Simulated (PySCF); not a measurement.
C₂H₅FO₂Si, SMILES C[Si@H](F)C(=O)O.

Geometry: B3LYP-D3(BJ)/def2-SVP. The structure was generated by enumeration; whether it is a known compound was not checked. Other conformers were not sampled.

Vertical ionisation energy (IE) and electron affinity (EA) in eV. Rows of orbital energies are one-electron estimates. Where ΔSCF, EOM or ADC give a negative EA the extra electron is unbound and the value depends on the basis.

```json
[
 {"level": "−ε(HOMO), −ε(LUMO), CAM-B3LYP/def2-TZVP (PySCF)", "IE": "(withheld)", "EA": "(withheld)"},
 {"level": "−ε(HOMO), −ε(LUMO), PBE/def2-TZVP (PySCF)", "IE": "6.48", "EA": "1.92"}
]
```

Question: Some entries are withheld; supply them. (An estimate is asked for; the answer gives what the named calculation found.)

Answer: 
- −ε(HOMO), −ε(LUMO), CAM-B3LYP/def2-TZVP (PySCF), IE: 9.50
- −ε(HOMO), −ε(LUMO), CAM-B3LYP/def2-TZVP (PySCF), EA: -0.29
